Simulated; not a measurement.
Reactions of `O=C([SiH3])[SeH]`.

Program: an electronic-structure code. Geometries: PBE0-D4/def2-TZVP. ΔE: electronic, gas phase. CCSD(T)/CBS adds triple-zeta CCSD(T) − MP2 to the extrapolated MP2 energy (def2 sets, frozen cores). This one scheme is used for every species. For Se outer-core shells are correlated without core-valence functions, which leaves a few kJ/mol of doubt a bond. Scalar relativity is left out up to krypton. One conformer a species, not always the lowest.

Question: Order these by ΔE at CCSD(T)/CBS, lowest first. (An estimate is asked.)
A. `O=C([SiH3])[SeH]` + `NC(=S)[O][AlH2]` → `N[SiH2]C(=O)[SeH]` + `[AlH2][O]C=S`
B. `O=C([SiH3])[SeH]` + `O[Si](O)(F)Cl` → `O[Si](F)(Cl)O[SiH3]` + `O=C[SeH]`
C. `O=C([SiH3])[SeH]` + `SB(Cl)Cl` → `ClB(Cl)[SeH]` + `O=C([SiH3])S`
D. `O=C([SiH3])[SeH]` + H–F → `F[SiH3]` + `O=C[SeH]`
E. `O=C([SiH3])[SeH]` + `FC[SiH3]` → `FC[SiH2][SiH3]` + `O=C[SeH]`
F. `O=C([SiH3])[SeH]` + `F[SiH2]N[SiH3]` → `F[SiH2]N([SiH3])[SiH3]` + `O=C[SeH]`

Answer: D (-132.0 kJ/mol), B (-110.0 kJ/mol), F (-60.6 kJ/mol), A (-51.6 kJ/mol), E (-8.4 kJ/mol), C (+3.6 kJ/mol).

Largest T1 diagnostic: 0.018, for `[AlH2][O]C=S`.

Wall times of runs on species here: PBE0-D4/def2-TZVP vibrational analysis (10 runs), 1.2 s to 3.6 min each. They ran on 2 to 4 threads of various AMD EPYC and Arm Neoverse processors (where recorded), plus one NVIDIA H100 GPU for one of the runs. Some shared hosts and GPUs; development build.
